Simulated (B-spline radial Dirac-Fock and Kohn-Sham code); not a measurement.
**Kohn-Sham estimates against Dirac-Fock for the levels of Np⁶⁹⁺**

System: Np⁶⁹⁺, configuration [Ar] 3d6.

The density-functional columns are spherical, spin-unpolarised Dirac-Kohn-Sham results without Breit or QED terms: −ε is minus the orbital energy of the initial state and ΔSCF the difference of two total energies. The reference in the last column comes from relaxed Dirac-Fock hole states (ΔSCF) with Breit and QED corrections and a finite nucleus. All numbers are from an atomic code on a B-spline grid, in eV; a selection of levels is shown. For the 1s level of heavy atoms much of the gap between ΔSCF and the reference is the Breit and QED part, -763.9 eV here; for other levels the error of the functional can be larger.

| level | LDA −ε | LDA ΔSCF | Dirac-Fock |
| --- | --- | --- | --- |
| K | 123804.2 | 124642.1 | 123877.2 |
| L1 | 27276.7 | 27476.5 | 27489.7 |
| L2 | 26559.2 | 26808.6 | 26697.0 |
| L3 | 22486.1 | 22688.2 | 22664.1 |
| M1 | 10214.4 | 10297.2 | 10330.7 |
| M2 | 9912.3 | 10000.9 | 9993.5 |
| M3 | 8885.1 | 8964.1 | 8972.1 |
| M4,5 | 8313.9 | 8404.3 | 8396.4 |

Values without a named source are computed, but for edge energies of neutral atoms, which are taken from tables.
